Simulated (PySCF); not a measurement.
Method: B3LYP-D3(BJ)/def2-TZVP // PBE-D3(BJ)/def2-SVP run with PySCF. All species are isolated molecules in the gas phase. One relaxed conformer stands for a flexible species; it need not be the lowest. B3LYP has the VWN-RPA correlation part, as in Gaussian. 

Reference species: [Zr(OCH3)4] (neutral, multiplicity 1).

```yaml
charge on the central atom (Mulliken): 1.74 e
coordination_number: 4
LUMO: -0.12 eV
mean_distance_from_the_central_atom_to_its_bonded_neighbours: 1.945 Å
```

Changed species: [Zr(OCH3)3(SH)] (1 of 4 OCH3 replaced by SH; the reference has 0 of 4 OCH3 replaced by SH).

Question: What does the change do to the charge on the central atom (Mulliken), coordination number, LUMO and mean distance from the central atom to its bonded neighbours?

Answer: the charge on the central atom (Mulliken) decreases by 0.15 e, to 1.59 e; the coordination number hardly moves; the LUMO decreases by 0.55 eV, to -0.67 eV; the mean distance from the central atom to its bonded neighbours rises by 0.128 Å, to 2.073 Å.
